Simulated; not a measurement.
All-electron atom: Tm+ in [Kr] 4d10 4f13.25 5s1.75 5p6 6s1 (fractional occupations, a model configuration). Method: Dirac Kohn-Sham, Wu-Cohen GGA, spin-unpolarised, spherical densities, finite nucleus; open shells fill j = l - 1/2 first; Fermi nuclear charge, rms radius 5.2256 fm; computed with a radial shooting solver on a logarithmic mesh with Libxc functionals.

Unscreened Slater integrals over Kohn-Sham orbitals (cm^-1). Large and small components are both included.

integral,value
"F0(4f7/2,4f7/2)",254660
"F2(4f7/2,4f7/2)",116660
"F4(4f7/2,4f7/2)",72420
"F6(4f7/2,4f7/2)",51892
"F0(4f7/2,6s1/2)",72274
"G3(4f7/2,6s1/2)",2809.6
"F0(4f7/2,4f5/2)",257700
"F2(4f7/2,4f5/2)",118300
"F4(4f7/2,4f5/2)",73478
"G2(4f7/2,4f5/2)",117970
"G4(4f7/2,4f5/2)",73284
"G6(4f7/2,4f5/2)",52526
"F0(4f7/2,5p3/2)",157530
"F2(4f7/2,5p3/2)",52530
"G2(4f7/2,5p3/2)",28648
"G4(4f7/2,5p3/2)",21558
"F0(6s1/2,6s1/2)",55469
"F0(6s1/2,4f5/2)",72392
"G3(6s1/2,4f5/2)",2661.7
"F0(6s1/2,5p3/2)",68976
"G1(6s1/2,5p3/2)",5956.7
"F0(4f5/2,4f5/2)",260820
"F2(4f5/2,4f5/2)",120000
"F4(4f5/2,4f5/2)",74582
"F0(4f5/2,5p3/2)",158380
"F2(4f5/2,5p3/2)",52046
"G2(4f5/2,5p3/2)",27728
"G4(4f5/2,5p3/2)",20986
"F0(5p3/2,5p3/2)",131340
"F2(5p3/2,5p3/2)",70219

Run time: the calculation behind this took 0.17 s of wall time on one thread of Arm Neoverse V2. The host was shared with other jobs.
